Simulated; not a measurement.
FH5OSi2 (`F[SiH2]O[SiH3]`). Total charge 0; spin multiplicity 1.

```
atom   x (Å)   y (Å)   z (Å)
  F1   1.586  -0.565  -1.777
 Si2   1.491   0.241  -0.405
  O3   0.166  -0.215   0.400
 Si4  -1.471  -0.250   0.504
  H5   2.678  -0.105   0.402
  H6   1.419   1.678  -0.751
  H7  -1.840  -0.278   1.940
  H8  -1.985  -1.466  -0.172
  H9  -2.045   0.959  -0.140
```

Problem. List the harmonic frequencies (cm⁻¹, unscaled) at PBE0-D4/def2-TZVP. (Best estimate.)

Solution. Computed: 38, 44, 83, 320, 602, 696, 728, 735, 755, 878, 937, 954, 957, 974, 999, 1149, 2226, 2243, 2248, 2252, 2274.

Problem. Is this a minimum?

Solution. Yes, all 21 modes are real.

Problem. Give the ideal-gas thermochemistry at 298.15 K and 1 bar (rigid rotor, harmonic oscillator; point group C1, symmetry number 1).

Solution. Zero-point energy 132.1 kJ/mol; H(298) − E = 151.8 kJ/mol; entropy 350.3 J/(mol·K), of which translation 165.8, rotation 109.8, vibration 74.7; G(298) − E = 47.4 kJ/mol. Modes under 100 cm⁻¹ are hindered rotations or soft bends, so the harmonic entropy is rough.

Problem. And at 400, 500, 600, 800 and 1000 K?

Solution. 
```json
{"T (K)": "400", "H − E (kJ/mol)": "162.5", "S (J/mol/K)": "380.9", "G − E (kJ/mol)": "10.1"}
{"T (K)": "500", "H − E (kJ/mol)": "174.7", "S (J/mol/K)": "408.2", "G − E (kJ/mol)": "-29.4"}
{"T (K)": "600", "H − E (kJ/mol)": "188.3", "S (J/mol/K)": "432.9", "G − E (kJ/mol)": "-71.4"}
{"T (K)": "800", "H − E (kJ/mol)": "218.7", "S (J/mol/K)": "476.5", "G − E (kJ/mol)": "-162.5"}
{"T (K)": "1000", "H − E (kJ/mol)": "252.1", "S (J/mol/K)": "513.7", "G − E (kJ/mol)": "-261.6"}
```

Wall times of runs on this molecule (9 atoms): PBE0-D4/def2-TZVP relaxation, 56 s; PBE0-D4/def2-TZVP vibrational analysis, 2.1 min. They ran on 2 threads (processor not recorded). The program was a development build.
